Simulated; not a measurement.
System: C₂H₃F₂, net charge 0, doublet state. It need not be the lowest isomer of its formula. 
Geometry from a B3LYP-D3(BJ)/def2-TZVP optimisation:
```
C
F 1 1.3731
F 1 1.3731 2 107.64
H 1 1.0974 2 106.66 3 -114.15
C 1 1.4749 4 114.24 2 122.59
H 5 1.0792 1 119.45 4 -86.70
H 5 1.0792 6 120.76 1 -173.31
```
Charge 0, spin multiplicity 2.

Dipole moments at this geometry, in debye (magnitudes).

| level | program | dipole (D) |
|---|---|---|
| SVWN5/def2-TZVPD | unnamed code | 2.24 |
| PBE/def2-TZVPD | unnamed code | 2.18 |
| PBE0/def2-TZVPD | unnamed code | 2.30 |
| LC-wPBE/def2-TZVPD | unnamed code | 2.35 |
| wB97X-V/def2-TZVPD | unnamed code | 2.32 |
| CCSD(T)/aug-cc-pVDZ | unnamed code | ? |

**Question.** What belongs in the gaps?

**Answer.** 
- CCSD(T)/aug-cc-pVDZ, dipole (D): 2.31
